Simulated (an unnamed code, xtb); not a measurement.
One start relaxed at several levels (xtb for GFN2-xTB, else the unnamed code in def2-TZVP; correlated levels with the program's default frozen cores; the unnamed code runs restricted): CH2F2Si, drawn as [CH][SiH](F)F.

```xyz
6

F      1.4210    -1.0713     0.0999
F     -1.2493    -1.4078     0.6820
C     -0.5012     0.6784    -1.1926
Si    -0.0454    -0.2761     0.3456
H      0.2904     1.4238    -1.4128
H      0.0844     0.6531     1.4778
```
Charge 0, spin multiplicity 1.

MP2 started from a stationary point reached with PBE0/def2-TZVP. Bonds are judged by distance (1.2 times the sum of covalent radii, 1.32 for bridging hydrogen, 1.5 where pieces are held stiffly; atoms across a flat four-ring of two O, N, S or halogen bridges, and doubly bridged s-block atoms, are not joined).

```tsv
level	first stationary point	lowering from it (kcal/mol)	final structure	point group	C–Si bonds (Å)	F–Si bonds (Å)	C–H bonds (Å)	lowest mode (cm⁻¹)	rough cost (core-s, shared machine)
GFN2-xTB	minimum	0.0	same bonds	Cs	1.863	1.599 to 1.600	1.091	91	-
PBE	minimum	0.0	C=[Si](F)F	C2v	1.687	1.595	1.088	175	100
PBE0	minimum	0.0	C=[Si](F)F	C2v	1.673	1.574	1.081	232	100
MP2	minimum	0.0	C=[Si](F)F	C2v	1.679	1.578	1.081	236	300 (from a pre-relaxed start)
```

GFN2-xTB: Another start of this set ends 60.1 kcal/mol lower at this level (C=[Si](F)F; C2v).
GFN2-xTB: The multiplicity was held at 1; other spin states were not compared, and one may lie lower.
